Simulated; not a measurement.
The numbers below are computed, except where a source is named.
Dispersion coefficients C6 (hartree bohr^6) between ground-configuration atoms and ions, from the Casimir-Polder integral (3/pi) of alpha_A(iw) alpha_B(iw). Level of theory: non-relativistic Kohn-Sham, exchange-only LDA, spin-polarised, spherical densities, point nucleus; open shells are filled with parallel spins first (spin-orbit coupling, left out, can overturn this in heavy ions) (a radial shooting solver on a logarithmic mesh with Libxc functionals). Response by self-consistent Sternheimer equations with the Hartree and adiabatic exchange-only LDA kernel. For heavy and open-shell atoms this level of theory can miss by tens of per cent.

| C6 | Xe3+ | Rh+ | Kr | Rh | Cr+ | Cd3+ | Ti3+ | O | Li | Si+ |
|---|---|---|---|---|---|---|---|---|---|---|
| Xe3+ | 60.63 |  |  |  |  |  |  |  |  |  |
| Rh+ | 73.58 | 90.04 |  |  |  |  |  |  |  |  |
| Kr | 94.63 | 116.3 | 152.1 |  |  |  |  |  |  |  |
| Rh | 163.9 | 209.0 | 276.7 | 595.0 |  |  |  |  |  |  |
| Cr+ | 58.83 | 73.24 | 95.50 | 186.0 | 61.91 |  |  |  |  |  |
| Cd3+ | 30.38 | 36.26 | 44.95 | 72.59 | 27.85 | 16.72 |  |  |  |  |
| Ti3+ | 18.69 | 22.34 | 27.81 | 45.21 | 17.22 | 10.18 | 6.211 |  |  |  |
| O | 35.04 | 42.86 | 55.58 | 99.31 | 34.82 | 17.10 | 10.55 | 20.45 |  |  |
| Li | 156.0 | 210.9 | 283.6 | 765.4 | 211.1 | 60.98 | 38.51 | 99.30 | 1261 |  |
| Si+ | 74.16 | 92.90 | 123.6 | 242.9 | 79.53 | 33.02 | 20.56 | 44.44 | 274.8 | 105.6 |

Static polarisabilities (bohr^3): Xe3+ ([Kr] 4d10 5s2 5p3) 10.14, Rh+ ([Kr] 4d8) 14.41, Kr ([Kr]) 19.23, Rh ([Kr] 4d8 5s1) 66.25, Cr+ ([Ar] 3d5) 16.16, Cd3+ ([Kr] 4d9) 3.751, Ti3+ ([Ar] 3d1) 2.386, O ([He] 2s2 2p4) 6.689, Li ([He] 2s1) 152.4, Si+ ([Ne] 3s2 3p1) 19.79. The combination rule 2 Ca Cb / ((alpha_b/alpha_a) Ca + (alpha_a/alpha_b) Cb) gives 10.28 for Ti3+-O, against 10.55 from the integral.

Timing: 10 timed runs behind this took 0.1 to 3.5 s of wall time each (median 0.58 s), on one thread (processor not recorded).
